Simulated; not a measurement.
Results of a calculation; reference values are marked as such.
Hf IV, configuration [Xe] 4f14 5d1.

Level of theory: Dirac Kohn-Sham, BLYP, spin-unpolarised, spherical densities, finite nucleus; open shells fill j = l - 1/2 first; Fermi nuclear charge, rms radius 5.347 fm (a radial shooting solver on a logarithmic mesh with Libxc functionals).

Energy parts (Ry):
total: -30189.8755
kinetic: 33758.6135
electron-nucleus: -75035.4526
Hartree: 11706.7433
exchange-correlation: -619.7797

Orbitals (lengths in bohr, moments of r in powers of bohr):
orbital	occ.	eigenvalue (Ry)	<r^4>	small-component weight
1s1/2	2	-4793.022	6.626e-07	7.33e-02
2s1/2	2	-820.8753	0.0001002	1.65e-02
2p1/2	2	-784.2812	0.00006066	1.66e-02
2p3/2	4	-696.6568	0.00008640	1.51e-02
3s1/2	2	-188.5455	0.003733	5.41e-03
3p1/2	2	-172.2812	0.003311	5.35e-03
3p3/2	4	-153.5045	0.004305	4.92e-03
3d3/2	4	-125.9038	0.002954	4.80e-03
3d5/2	6	-121.8078	0.003201	4.68e-03
4s1/2	2	-39.55324	0.08938	1.76e-03
4p1/2	2	-32.88459	0.09865	1.68e-03
4p3/2	4	-28.58529	0.1288	1.51e-03
4d3/2	4	-17.61057	0.1714	1.32e-03
4d5/2	6	-16.82338	0.1869	1.27e-03
5s1/2	2	-6.89413	3.064	3.74e-04
5p1/2	2	-4.99305	4.880	3.03e-04
5p3/2	4	-4.40797	6.685	2.60e-04
4f5/2	6	-3.28880	0.8548	8.46e-04
4f7/2	8	-3.16025	0.9345	8.25e-04
5d3/2	1	-2.01856	31.52	1.25e-04
5d5/2	0	-1.96846	34.53	1.19e-04
6s1/2	0	-1.92223	106.2	7.03e-05
6p1/2	0	-1.49826	190.0	5.51e-05
6p3/2	0	-1.40819	235.4	5.10e-05

The highest occupied level is 5d3/2 at -27.464 eV. Summed over all electrons, <r^2> = 33.70 bohr^2, which gives a Langevin (diamagnetic) susceptibility term of -26.7 x 10^-6 cm^3/mol. The electron density at the nucleus is 1.209e+06 e/bohr^3. For comparison, the ionisation energy in NIST's Atomic Spectra Database is 33.37 eV (semi-empirical). In exact Kohn-Sham theory the highest level is minus the ionisation energy, but local and semilocal functionals leave it too shallow, through self-interaction and a potential that decays too fast; potentials with the right tail come closer. The density falls to 0.001 e/bohr^3 at r = 3.29 bohr.

Beside tabulated values, note that spin-unpolarised runs miss the spin-polarisation part of the exchange energy of open shells.

Time and hardware: the run behind this took 0.19 s of wall time on one thread (processor not recorded).
